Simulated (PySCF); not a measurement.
Isomers of C5H7FO, one GFN2-xTB conformer each. Single-point energies are computed at PBE0/pcSseg-1 (PySCF, gas phase, no added dispersion term), electronic only.

| SMILES | GFN2-xTB relative energy (kJ/mol) |
| --- | --- |
| CC1=C[C@H](F)CO1 | 43.5 |
| C=C[C@H](C)C(=O)F | 97.6 |
| C=C(F)C(=O)CC | 124.0 |
| CC1(C(=O)F)CC1 | 55.0 |
| O=C1CC[C@@H](F)C1 | 0.0 |

Conformers: `[CH2:1]=[CH:2][C@H:3]([CH3:4])[C:5](=[O:6])[F:7]` with C1–C2–C3–C4 -124°, C2–C3–C5–O6 -115°; `[CH2:1]=[C:2]([F:3])[C:4](=[O:5])[CH2:6][CH3:7]` with C1–C2–C4–O5 0°, C2–C4–C6–C7 180°; `[CH3:1][C:2]1([C:3](=[O:4])[F:5])[CH2:6][CH2:7]1` with C1–C2–C3–O4 0°; `[O:1]=[C:2]1[CH2:3][CH2:4][C@@H:5]([F:6])[CH2:7]1` with O1–C2–C3–C4 -165°, C2–C3–C4–C5 -30°, C3–C4–C5–F6 -84°, C4–C5–C7–C2 -24°.

What does PBE0/pcSseg-1 give for the same structures?

| SMILES | PBE0/pcSseg-1 E (Eh) | PBE0/pcSseg-1 (kJ/mol) | GFN2-xTB (kJ/mol) | point group |
| --- | --- | --- | --- | --- |
| O=C1CC[C@@H](F)C1 | -369.36776 | 0.0 | 0.0 | C1 |
| CC1(C(=O)F)CC1 | -369.36091 | 18.0 | 55.0 | Cs |
| C=C[C@H](C)C(=O)F | -369.35387 | 36.5 | 97.6 | C1 |
| CC1=C[C@H](F)CO1 | -369.34093 | 70.5 | 43.5 | C1 |
| C=C(F)C(=O)CC | -369.33826 | 77.5 | 124.0 | Cs |

Both levels put the same isomer lowest; measured from each level's own lowest isomer, the values differ by up to 61.1 kJ/mol (C=C[C@H](C)C(=O)F: 97.6 against 36.5). As drawn, the highest has a C=C bond outside aromatic rings, which the lowest lacks. Neighbours about 10 kJ/mol apart or less (CC1=C[C@H](F)CO1 and C=C(F)C(=O)CC) can change places with a better method, another conformer or zero-point energy.

Which frontier levels, dipoles and rotational constants go with these structures?

```tsv
SMILES	HOMO (eV, PBE0/pcSseg-1)	LUMO (eV)	dipole (D)	A, B, C (MHz)
O=C1CC[C@@H](F)C1	-7.27	-0.68	2.88	4831, 2177, 1808
CC1(C(=O)F)CC1	-8.68	-0.34	3.50	3831, 2676, 1816
C=C[C@H](C)C(=O)F	-8.04	-0.75	3.14	3625, 1999, 1710
CC1=C[C@H](F)CO1	-6.66	0.46	1.77	5653, 2020, 1644
C=C(F)C(=O)CC	-7.77	-1.84	1.25	4886, 1873, 1377
```

Time and hardware: 5 timed runs behind this (PBE0/pcSseg-1 NMR shielding; inputs of 14 atoms) needed 14 to 47 s of wall time each (median 18 s), on one thread of AMD EPYC 7R43 or Arm Neoverse V2 (where recorded). Some hosts were shared with other jobs.
